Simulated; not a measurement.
Reaction (alkene loss): `CC(C)C(=O)C(C)(C)C` → `CC(C)C=O` + `C=C(C)C`

Gas-phase electronic energies from the program, PBE0-D4/def2-TZVP geometries. CCSD(T)/CBS adds triple-zeta CCSD(T) − MP2 to the extrapolated MP2 energy (def2 sets, frozen cores). This one scheme is used for every species. Functionals use def2-TZVPP. One conformer a species, not always the lowest.

`CC(C)C(=O)C(C)(C)C`:

Cartesian coordinates in Å:
```
C 1.180 0.867 -2.095
C 0.026 0.909 -1.100
C -1.264 1.369 -1.771
C -0.181 -0.485 -0.519
O -0.480 -1.396 -1.252
C -0.004 -0.692 0.983
C -1.009 0.193 1.726
C 1.423 -0.298 1.374
C -0.249 -2.153 1.333
H 2.118 0.578 -1.615
H 0.966 0.145 -2.885
H 1.324 1.849 -2.552
H 0.276 1.607 -0.297
H -1.124 2.351 -2.229
H -2.087 1.443 -1.056
H -1.553 0.661 -2.549
H -2.036 -0.068 1.460
H -0.895 0.049 2.803
H -0.860 1.255 1.517
H 2.159 -0.916 0.855
H 1.639 0.749 1.155
H 1.561 -0.447 2.449
H -0.122 -2.304 2.408
H -1.257 -2.460 1.054
H 0.448 -2.805 0.805
```

`CC(C)C=O`:

Cartesian coordinates in Å:
```
C 0.463 -1.083 -0.747
C 0.076 0.303 -0.236
C -1.344 0.368 0.287
C 1.085 0.749 0.788
O 0.829 1.124 1.899
H -0.178 -1.375 -1.581
H 1.499 -1.111 -1.094
H 0.350 -1.831 0.043
H 0.198 1.008 -1.073
H -1.478 -0.321 1.124
H -1.588 1.368 0.649
H -2.055 0.098 -0.496
H 2.142 0.703 0.439
```

`C=C(C)C`:

Cartesian coordinates in Å:
```
C -0.018 0.592 1.426
C -0.002 0.083 0.199
C 1.174 -0.669 -0.336
C -1.161 0.224 -0.736
H -0.878 1.136 1.802
H 0.829 0.482 2.095
H 0.886 -1.685 -0.629
H 1.980 -0.738 0.396
H 1.567 -0.186 -1.238
H -1.541 -0.759 -1.035
H -1.979 0.787 -0.286
H -0.857 0.733 -1.658
```

```
             species  r2SCAN energy (Eh)
`CC(C)C(=O)C(C)(C)C`          -389.63472
          `CC(C)C=O`          -232.41233
           `C=C(C)C`          -157.17961
```

**Question.** Work out ΔE.

**Answer.** ΔE = (-232.41233) + (-157.17961) − (-389.63472) = 0.04278 Eh = +112.3 kJ/mol. CCSD(T)/CBS gives +120.7 kJ/mol.

Largest T1 diagnostic among the species: 0.012.

From PBE to PBE0 (25 % exact exchange), in def2-TZVPP and without D4, ΔE moves by +14.3 kJ/mol. The D4 term adds +32.4 kJ/mol with B3LYP and +19.0 kJ/mol with PBE0; it sums over pairs of atoms, weighted by their polarisabilities, and B3LYP, whose exchange is more repulsive, gets the larger term. In def2-TZVPP, CCSD(T) changes the Hartree–Fock value by +53.7 kJ/mol (the triples alone add +5.8 kJ/mol) and MP2 changes it by +66.4 kJ/mol.

B3LYP here is the variant with VWN-RPA as its local correlation; programs differ in this.

Wall-clock times of runs on species here (12 to 25 atoms): PBE0-D4/def2-TZVPP single point (3 runs), 1.8 to 8.5 s each on 4 threads, plus one NVIDIA H100 GPU for one of the runs; PBE0-D4/def2-TZVP relaxation (3 runs), 21 to 29 s each on 4 threads, plus one NVIDIA H100 GPU for one of the runs; CCSD(T)/def2-TZVPP single point (3 runs), 45 s to 1.7 min each on 4 threads, plus one NVIDIA H100 GPU for one of the runs; PBE0-D4/def2-TZVP vibrational analysis (2 runs), 95 s to 2.2 min each on 4 threads. They ran on various AMD EPYC, Arm Neoverse and Intel Xeon processors. The hosts and some GPUs were shared with other jobs. The program was a development build.
